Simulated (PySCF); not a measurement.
The PySCF input:
```python
from pyscf import gto, scf, mcscf, mrpt
import numpy

mol = gto.M(
    atom='''
Si   -3.46529643   -0.67913246    0.22490484
C    -1.58510765   -0.93185108    0.38558695
C    -0.80557538    0.38011829    0.25316509
Si    1.07892926    0.14476032    0.37673387
Cl    1.69302925   -1.09856201   -1.09143566
Cl    2.00490332    1.93096764    0.16437702
H    -3.75841370   -0.10483207   -1.08982640
H    -3.90844752    0.24549827    1.27132978
H    -4.13844389   -1.96908527    0.37531679
H    -1.24033674   -1.63229329   -0.37672346
H    -1.35317447   -1.39168627    1.34769263
H    -1.05732347    0.84736486   -0.70295961
H    -1.14161834    1.07441690    1.02580220
H     1.48614324   -0.42867233    1.65391071
''',
    basis='sto-3g',
    verbose=4,
)

mf = scf.RHF(mol)
mf.kernel()
mc = mcscf.CASSCF(mf, 4, 4)
mc.fix_spin_(ss=0.0)
mc.kernel()
occ = numpy.linalg.eigvalsh(mc.fcisolver.make_rdm1(mc.ci, mc.ncas, mc.nelecas))[::-1]
ss = mc.fcisolver.spin_square(mc.ci, mc.ncas, mc.nelecas)[0]
print('natural occupations', occ.round(4), ' <S^2>', round(ss, 4))
e2 = mrpt.NEVPT(mc).kernel()
print('E(NEVPT2) = %.10f' % (mc.e_tot + e2))
```

Q: What number of basis functions does PySCF with CASSCF(4,4)+NEVPT2/STO-3G give?

A: 54

Q: Predict the SCF-reference HOMO-LUMO gap from CASSCF(4,4)+NEVPT2/STO-3G.

A: 18.04 eV

Q: What natural occupations of the active orbitals does CASSCF(4,4)+NEVPT2/STO-3G give?

A: 1.99, 1.99, 0.02, 0.01

Q: Predict the SCF-reference Mulliken (on the basis functions themselves) charges in atom order from CASSCF(4,4)+NEVPT2/STO-3G.

A: Si1 0.70, C2 -0.28, C3 -0.27, Si4 0.96, Cl5 -0.37, Cl6 -0.37, H7 -0.16, H8 -0.16, H9 -0.16, H10 0.05, H11 0.04, H12 0.06, H13 0.06, H14 -0.11

Q: Give the total energy at the level CASSCF(4,4)+NEVPT2/STO-3G.

A: -1560.1831 Eh

Q: Estimate the NEVPT2 correction that CASSCF(4,4)+NEVPT2/STO-3G returns for this input.

A: -0.1830 Eh
